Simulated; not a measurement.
All-electron atom: Md II in [Rn] 5f13 7s1 (the NIST ground configuration). Calculated with a radial shooting solver on a logarithmic mesh with Libxc functionals: scalar-relativistic Kohn-Sham, PBE, spin-unpolarised, spherical densities, finite nucleus; Fermi nuclear charge, rms radius 5.89 fm (estimated from 0.836 A^(1/3) + 0.57 fm).

Normalised radial functions P(r) = r R(r), r in bohr:

```
   r/bohr * 5d, o 5f (the largest magnitude, 1.37, reaches the edge; | marks zero, & curves that meet)
0.0008021                             &
 0.001096                             &
 0.001509                             &
 0.002078                             &
 0.002862                             &
  0.00391                             &
 0.005384                             &
 0.007415                             &
  0.01021                             &
  0.01395                             o*
  0.01921                             o *
  0.02646                             o  *
  0.03643                             o     *
  0.04977                             |o       *
  0.06854                             | o        *
  0.09439                             |    o    *
     0.13                             | *     o
   0.1776                   *         |          o
   0.2446             *               |         o
   0.3368                        *    | o
   0.4638                    o        |              *
   0.6336           o                 |                          *
   0.8726         o                   |                     *
    1.202             o               |         *
    1.655                   o         |  *
    2.261                        o    *
    3.113                           o *
    4.288                            o*
    5.905                             &
    8.067                             &
    11.11                             &
```

5d: eigenvalue -148.47 eV, 2 radial nodes at r = 0.138, 0.368 bohr, <r> = 0.729 bohr, 90 % of the charge inside 1.06 bohr. 5f: eigenvalue -12.342 eV, 1 radial node at r = 0.363 bohr, <r> = 1.08 bohr, 90 % of the charge inside 1.75 bohr.

The calculation behind this took 0.2 s on one thread (processor not recorded).
